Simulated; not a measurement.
Correlation energies from several functionals, in hartree. Species: Yb [Xe] 4f14 6s2; Mo [Kr] 4d5 5s1; Mc [Rn] 5f14 6d10 7s2 7p3; Ge9+ [Ar] 3d5; B+ [He] 2s2. Calculated with a radial shooting solver on a logarithmic mesh with Libxc functionals: non-relativistic Kohn-Sham, exchange-only B88, spin-polarised, spherical densities, point nucleus. Every spin shell is full or empty, so the densities are truly spherical. Functionals are evaluated on that one density, not self-consistently.

| functional | Yb | Mo | Mc | Ge9+ | B+ |
|---|---|---|---|---|---|
| PW92 | -7.1073 | -3.8119 | -12.515 | -2.2325 | -0.25195 |
| Wigner | -3.7641 | -2.0708 | -6.1762 | -1.1628 | -0.19345 |
| Chachiyo | -7.0254 | -3.7562 | -12.392 | -2.1929 | -0.24632 |
| PBE | -4.1245 | -2.0778 | -7.6150 | -1.0993 | -0.091534 |
| PBEsol | -4.6328 | -2.3657 | -8.4574 | -1.2670 | -0.11239 |
| LYP | -3.7345 | -1.9973 | -6.3885 | -1.1177 | -0.10692 |
| P86 | -4.6508 | -2.3594 | -8.5129 | -1.2718 | -0.10080 |
| OP (B88) | -3.6456 | -1.9275 | -6.3036 | -1.0973 | -0.11233 |
| revTPSS | -4.1653 | -2.1017 | -7.6597 | -1.1188 | -0.098525 |
| SCAN | -4.1954 | -2.0843 | -7.6669 | -1.0850 | -0.090973 |
| r2SCAN | -4.2140 | -2.1019 | -7.6688 | -1.0951 | -0.091219 |
| B95 | -5.1130 | -2.5012 | -9.5371 | -1.3774 | -0.10593 |
| Tao-Mo | -4.0257 | -1.9947 | -7.4816 | -1.0434 | -0.070267 |

Timing: 5 timed runs behind this took 0.05 to 0.27 s of wall time each (median 0.15 s), on one thread (processor not recorded).
